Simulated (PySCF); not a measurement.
## 19F chemical shifts

PySCF 2.14 calculation with PBE0/pcSseg-1 with gauge-including orbitals and geometry: GFN2-xTB; relativity neglected, isolated molecule, fast rotation and ring inversion assumed for equivalent nuclei, a single conformation.

Shieldings were converted by a linear fit to measured shifts: 19F: δ = 146.13 − 0.903σ +14.6 on sp3 carbon (rms 6.0 ppm, 223 shifts, 7.0 ppm with the 5 outliers that the fit left out vs CFCl3, solution or neat liquid). A few per cent of atoms miss by over 2 rms, more outside the fitted compound classes.

(1) Give the 19F shifts of `C=C/C(C)=C(\C(=O)F)C(F)(F)F`, `CC(=O)c1cn(C)nc1F`, `FC1=COC(F)=CO1`, `FC1=C(F)OC=CO1`, `C=C(/C=C/C=C\F)c1ccco1`.

(2) Match the shifts 28.4, -121.5, -136.5, -175.8, -225.9, -239.6 ppm to `O=[S@@]1CC[C@H]1C/C=C\F`, `C[C@@H](F)C1=C[SiH2]CC=CC1`, `O=C1CCSC[C@H]1CF`, `COc1nnc(C)cc1F`, `C=Cc1c(C)cccc1C(=O)F`, `C[C@@H]1SC[C@H](CF)C1=O`.

## Answers

(1) 
```
                                                                           compound                              environment  δ (ppm)
[CH2:1]=[CH:2]/[C:3]([CH3:4])=[C:5](\[C:6](=[O:7])[F:8])[C:9]([F:10])([F:11])[F:12]                 F8: fluorine bonded to C     33.9
[CH2:1]=[CH:2]/[C:3]([CH3:4])=[C:5](\[C:6](=[O:7])[F:8])[C:9]([F:10])([F:11])[F:12]  F10/11/12: fluorine of a CF3 group (×3)    -58.4
                                                                  CC(=O)c1cn(C)nc1F                            aryl fluorine   -125.7
                                                                     FC1=COC(F)=CO1                    vinylic fluorine (×2)   -131.5
                                                                     FC1=C(F)OC=CO1                    vinylic fluorine (×2)   -149.3
                                                             C=C(/C=C/C=C\F)c1ccco1                         vinylic fluorine   -116.6
```

(2) 28.4: C=Cc1c(C)cccc1C(=O)F (fluorine bonded to C); -121.5: O=[S@@]1CC[C@H]1C/C=C\F (vinylic fluorine); -136.5: COc1nnc(C)cc1F (aryl fluorine); -175.8: C[C@@H](F)C1=C[SiH2]CC=CC1 (fluorine on an sp3 carbon); -225.9: C[C@@H]1SC[C@H](CF)C1=O (fluorine on an sp3 carbon); -239.6: O=C1CCSC[C@H]1CF (fluorine on an sp3 carbon).

Time and hardware: 11 timed runs behind this (PBE0/pcSseg-1 NMR shielding; inputs of 10 to 23 atoms) needed 12 s to 2.6 min of wall time each (median 60 s), on one thread of various AMD EPYC and Arm Neoverse processors (where recorded). Some hosts were shared with other jobs.
